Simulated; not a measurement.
A set of 12 reactions (hydrogenolysis), with CCSD(T)/CBS values in kJ/mol:

| reaction | ΔE |
| --- | --- |
| `[NH2][AlH][GeH2][F]` + H₂ → `[NH2][AlH2]` + `[F][GeH3]` | 10.2 |
| `CO[SiH](S)Cl` + H₂ → `S[SiH2]Cl` + CH₃OH | 88.0 |
| `OC[SiH](S)Cl` + H₂ → `C[SiH](S)Cl` + H₂O | -138.8 |
| `[BH2][GaH][OH]` + H₂ → `[OH][GaH2]` + BH₃ | -28.1 |
| `[NH2][Ga]([F])[O][SiH3]` + H₂ → `[NH2][GaH][O][SiH3]` + H–F | 55.5 |
| `CB(C)[SiH3]` + H₂ → `CBC` + SiH₄ | -39.0 |
| `C=C=C(Cl)O[SiH3]` + H₂ → `C=C=CCl` + `O[SiH3]` | -99.0 |
| `CCCC(C)(C)C` + H₂ → `CC(C)(C)C` + `CC` | -62.4 |
| `CC(Cl)Cl` + H₂ → `ClCCl` + CH₄ | -49.0 |
| `C[O][Al]([F])[SH]` + H₂ → `[F][AlH][SH]` + CH₃OH | 113.8 |
| `C[CH2][Al]([CH3])[F]` + H₂ → `[CH3][Al]([CH3])[F]` + CH₄ | -86.2 |
| `OB(F)[SiH3]` + H₂ → `OBF` + SiH₄ | -47.0 |

Gas-phase electronic energies from the program, PBE0-D4/def2-TZVP geometries. CCSD(T)/CBS is the MP2 limit (def2-TZVPP, def2-QZVPP) plus CCSD(T) − MP2 in def2-TZVPP, frozen cores. Small cases extrapolate CCSD(T) itself. DFT in def2-TZVPP. B3LYP here is the variant with VWN-RPA as its local correlation; programs differ in this. For Ga, Ge outer-core shells are correlated without core-valence functions, which leaves a few kJ/mol of doubt a bond. Scalar relativity is left out up to krypton. One conformer a species, not always the lowest.

Question: Give the mean, mean absolute and largest difference (level minus CCSD(T)/CBS, kJ/mol) for: PBE-D4, PBE0-D4, B3LYP-D4, ωB97M-V, B2PLYP, r2SCAN, PBE0, B3LYP, HF/def2-TZVPP, MP2/def2-TZVPP, CCSD/def2-TZVPP, MP2/def2-QZVPP, SCS-MP2/def2-QZVPP, MP2/CBS(def2). (Estimate.)

Answer: the program gave:
```tsv
level	mean	mean absolute	largest
PBE-D4	4.7	7.8	15.2
PBE0-D4	-0.1	4.6	-9.2
B3LYP-D4	0.4	3.9	9.5
ωB97M-V	-1.2	3.4	-6.6
B2PLYP	-4.7	6.3	-13.3
r2SCAN	1.9	4.3	8.5
PBE0	-5.1	5.7	-15.0
B3LYP	-8.4	9.5	-22.5
HF/def2-TZVPP	-21.1	22.2	-34.0
MP2/def2-TZVPP	1.5	4.1	9.0
CCSD/def2-TZVPP	-5.4	5.9	-8.9
MP2/def2-QZVPP	2.0	3.7	7.7
SCS-MP2/def2-QZVPP	-2.0	4.1	-8.6
MP2/CBS(def2)	2.5	3.3	8.1
```

The largest T1 diagnostic in the set is 0.015, for `[OH][GaH2]` (customary mark 0.02).

CCSD(T)/CBS is a level of theory with its own doubt, and the functionals carry their triple-zeta basis error, so these figures describe this set and don't rank the functionals.

Wall-clock times of runs on species here (2 to 23 atoms): PBE-D4/def2-TZVPP single point (34 runs), 0.1 to 15 s each on 2 to 4 threads, plus one NVIDIA H100 GPU for 2 of the runs; B97M-V/def2-TZVPP single point (32 runs), 0.15 to 17 s each on 2 to 4 threads, plus one NVIDIA H100 GPU for 2 of the runs; CCSD(T)/def2-TZVPP single point (34 runs), 0.1 s to 4.1 min each on 2 to 4 threads, plus one NVIDIA H100 GPU for 5 of the runs; PBE0-D4/def2-TZVP vibrational analysis (30 runs), 0.15 s to 3.8 min each on 2 to 4 threads, plus one NVIDIA H100 GPU for one of the runs. They ran on various AMD EPYC, Arm Neoverse and Intel Xeon processors (where recorded). Some hosts and some GPUs were shared with other jobs. The program was a development build.
